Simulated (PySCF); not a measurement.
# At: ionisation energy

At [Xe] 4f14 5d10 6s2 6p5 (2P) → At+ [Xe] 4f14 5d10 6s2 6p4 (3P), as a difference of total energies. All numbers are calculated (PySCF 2.14, a scalar-relativistic core potential, in cc-pVTZ-PP with ECP60MDF (5s4p3d1f, 39 functions)). Correlated levels: valence: 5s2 5p6 5d10 frozen. The calculations carry no spin-orbit coupling.

```
           method  ionisation energy (eV)  difference from reference (eV)
              UHF                   9.036                          -0.282
            B3LYP                  10.122                          +0.804
              PBE                   9.986                          +0.668
    MP2 (valence)                   9.712                          +0.394
SCS-MP2 (valence)                   9.714                          +0.396
   CCSD (valence)                   9.747                          +0.429
CCSD(T) (valence)                   9.776                          +0.458
```

Reference: 9.318 eV (measured; NIST Atomic Spectra Database, ionization energies).

Spin-orbit coupling is strong in these open shells (close to jj coupling). The scalar numbers leave it out and a first-order estimate fails, so it can dominate the gap to the real levels.

Errors of the correlated levels include the incompleteness of this basis and the frozen core.
